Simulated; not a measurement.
The numbers below are computed, except where a source is named.
Task: Ionisation of the francium ion Fr46+, [Kr] 4d5, to Fr47+, [Kr] 4d4, under several functionals. Scalar-relativistic Kohn-Sham, spin-polarised, spherical densities, finite nucleus; open shells are filled with parallel spins first (spin-orbit coupling, left out, can overturn this in heavy ions); a radial shooting solver on a logarithmic mesh with Libxc functionals. Known Delta-SCF values: SOGGA 2479.9 eV. What does RPBE give, and what is its highest occupied eigenvalue?

Result: 2480.5 eV by Delta-SCF; the 4d eigenvalue is -2448.4 eV. NIST: 2450 eV (theoretical).

Timing: 22 timed runs behind this needed 0.19 to 0.25 s of wall time each (median 0.22 s), on one thread (processor not recorded).
